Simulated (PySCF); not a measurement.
# Excitation energy of Cm(2+) by level of theory

Cm(2+) [Rn] 5f8 (7F) → Cm(2+) [Rn] 5f7 7p1 (9P), as a difference of total energies. Calculation: PySCF 2.14, in cc-pVDZ-X2C; the spin-free X2C one-electron Hamiltonian (Gaussian nucleus). Correlated levels: valence: [Xe] 4f14 5d10 frozen; valence and next inner shell: [Kr] 4d10 4f14 frozen. The calculations carry no spin-orbit coupling.

| method | excitation energy (eV) |
| --- | --- |
| UHF | 3.159 |
| LDA | 6.456 |
| PBE | 6.278 |
| PBE0 | 5.794 |
| r2SCAN | 5.948 |
| MP2 (valence) | 5.310 |
| SCS-MP2 (valence) | 5.429 |
| MP2 (valence and next inner shell) | 5.365 |
| SCS-MP2 (valence and next inner shell) | 5.344 |

Task: How much does correlation contribute at MP2 (valence and next inner shell)?

Result: 5.365 − (3.159) = 2.206 eV, measured against UHF.

A first-order spin-orbit estimate (lowest level to lowest level, LS coupling) adds 0.171 eV.

The basis was made for the ground configuration and has no added diffuse functions, so the excitation energy can come out too high.
